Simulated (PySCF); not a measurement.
Computed structure and properties of La(NCS)3

System: La(NCS)3 (singlet); start: template (D3h). Method: PySCF 2.14.0, RKS PBE, La lcecp-1-SVP with ECP46, N def2-SVP, C def2-SVP, S def2-SVP; non-relativistic Hamiltonian with scalar-relativistic core potentials where named; density fitting; no spin-orbit coupling.

Input of the relaxation:

```python
mol = gto.M(atom='''
La    -0.00000    -0.00000     0.00000
N      2.43662    -0.00002    -0.00000
C      3.62658    -0.00003    -0.00000
S      5.23658    -0.00005    -0.00000
N     -1.21829     2.11019    -0.00000
C     -1.81326     3.14073    -0.00000
S     -2.61825     4.53504    -0.00000
N     -1.21833    -2.11017     0.00000
C     -1.81332    -3.14070     0.00000
S     -2.61833    -4.53499     0.00000''',
    basis={'La': 'lcecp-1-SVP', 'N': 'def2-SVP', 'C': 'def2-SVP', 'S': 'def2-SVP'},
    ecp={'La': 'lcecp-1-SVP'},
    charge=0, spin=0)
mf = dft.RKS(mol, xc='PBE')
mf.grids.atom_grid = (50, 194)  # f atoms: unpruned, at least (60, 302)
mf = mf.density_fit()  # fitting sets: La AutoAux, N def2-universal-JKFIT, C def2-universal-JKFIT, S def2-universal-JKFIT
mf.conv_tol = 1e-08; mf.max_cycle = 55
mf.kernel(dm0)  # dm0: converged density of the start geometry
# quasi-Newton relaxation in Cartesian coordinates to a largest gradient under 0.00045 Eh/bohr, steps kept in the point group
```

Run from Python with OMP_NUM_THREADS=4; the lines above give its settings. Where DIIS fails, smearing, a level shift and second-order steps follow.
It took 32 s on 4 threads of Arm Neoverse V2 (shared host), from the converged density of the start.

Course of the relaxation:

```json
{"step": "0", "energy above end (eV)": "0.3408", "largest force component within the symmetry (eV/Å)": "3.728"}
{"step": "1", "energy above end (eV)": "0.1290", "largest force component within the symmetry (eV/Å)": "1.792"}
{"step": "2", "energy above end (eV)": "0.0293", "largest force component within the symmetry (eV/Å)": "0.636"}
{"step": "3", "energy above end (eV)": "0.0002", "largest force component within the symmetry (eV/Å)": "0.118"}
{"step": "4", "energy above end (eV)": "0.0000", "largest force component within the symmetry (eV/Å)": "0.011"}
{"step": "5", "energy above end (eV)": "0.0000", "largest force component within the symmetry (eV/Å)": "0.002"}
```

Relaxed geometry (D3h):

```xyz
10

La    0.0000    0.0000    0.0000
N     2.3251    0.0000    0.0000
C     3.5444    0.0000    0.0000
S     5.1339    0.0000    0.0000
N    -1.1625    2.0136    0.0000
C    -1.7722    3.0695    0.0000
S    -2.5669    4.4461    0.0000
N    -1.1626   -2.0136    0.0000
C    -1.7722   -3.0695    0.0000
S    -2.5670   -4.4460    0.0000
```

```csv
contact,Å
La1–N2 (NCS),2.325
La1–N5 (NCS),2.325
La1–N8 (NCS),2.325
```

On the finer grid (75, 302):

```json
{
  "HOMO": "-6.06 eV",
  "LUMO": "-3.49 eV",
  "Dipole about the centre of mass": "0.00 D",
  "Set of Mulliken populations of La1 outside the core potential": "s 2.13, p 6.21, d 1.30, f 0.07",
  "D3(BJ) dispersion energy (not in the energies)": "-0.316 eV"
}
```

| atom | Mulliken (e) | Löwdin (e) | spin (e) |
| --- | --- | --- | --- |
| La1 | 1.29 | 0.96 | 0.00 |
| N2 | -0.27 | -0.26 | 0.00 |
| C3 | -0.03 | -0.13 | 0.00 |
| S4 | -0.12 | 0.07 | 0.00 |
| N5 | -0.27 | -0.26 | 0.00 |
| C6 | -0.03 | -0.13 | 0.00 |
| S7 | -0.12 | 0.07 | 0.00 |
| N8 | -0.27 | -0.26 | 0.00 |
| C9 | -0.03 | -0.13 | 0.00 |
| S10 | -0.12 | 0.07 | 0.00 |

The large-core potential holds the 4f shell empty.

On the grid (50, 194), as all that follows. Harmonic modes: a minimum within the noise of the softest modes; lowest -18 cm⁻¹ (negative: unstable), highest 2036 cm⁻¹, zero-point energy 0.815 eV.

Taking off one NCS (charge -1, singlet; the rest: singlet) in vacuum, both parts rigid, costs 7.51 eV; the small basis without counterpoise inflates it. Most of it is the attraction of opposite charges; other ways to part are cheaper, and one spin state was tried for the rest.

Rigid scan of NCS along the line from its metal:

(distance to N2 (Å), energy (eV)): (2.03, 0.788), (2.13, 0.306), (2.23, 0.067), (2.33, 0.000), (2.43, 0.051), (2.53, 0.181), (2.73, 0.576), (3.03, 1.274), (3.43, 2.118)

One start shape was tried, so this needn't be the lowest isomer.
